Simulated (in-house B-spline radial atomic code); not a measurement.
## Binding energies in Np⁺

NIST's tabulated ground configuration is [Rn] 5f4 6d1 7s1; each binding energy is the energy of the ion with one electron taken from that subshell, relaxed, less that of the parent. Computed with a radial B-spline atomic code at the basis-set limit: Dirac-Hartree-Fock, average of configuration, Fermi nucleus of rms radius 5.74355 fm. Energies include first-order Breit, QED and recoil terms.

```tsv
subshell	X-ray name	binding energy (eV)	-ε (eV)	relaxation (eV)
2p1/2	L2	21613.2	21790.0	70.4
2p3/2	L3	17622.2	17746.5	64.1
3p1/2	M2	5384.9	5445.6	38.8
3p3/2	M3	4454.7	4501.7	35.3
4p1/2	N2	1350.4	1373.7	18.1
4p3/2	N3	1104.5	1123.1	16.3
5p1/2	O2	287.2	295.8	7.6
5p3/2	O3	229	236.1	6.6
6p1/2	P2	41.99	44.03	1.88
6p3/2	P3	32.03	33.47	1.40
5f	-	13.55	16.29	2.88
7s	-	11.1	11.25	0.12
6d	-	10.56	10.92	0.38
```

Relaxation = -ε minus the binding energy without Breit, QED and recoil terms.

(1) What does it cost to remove both a 4p3/2 and a 7s electron?

## Answers

(1) 1123.2 eV, which is 7.605 eV more than the two single binding energies together.

Cost: 40 timed runs behind this took 2 to 3.1 s of wall time each (median 2.4 s), on one thread (processor not recorded).
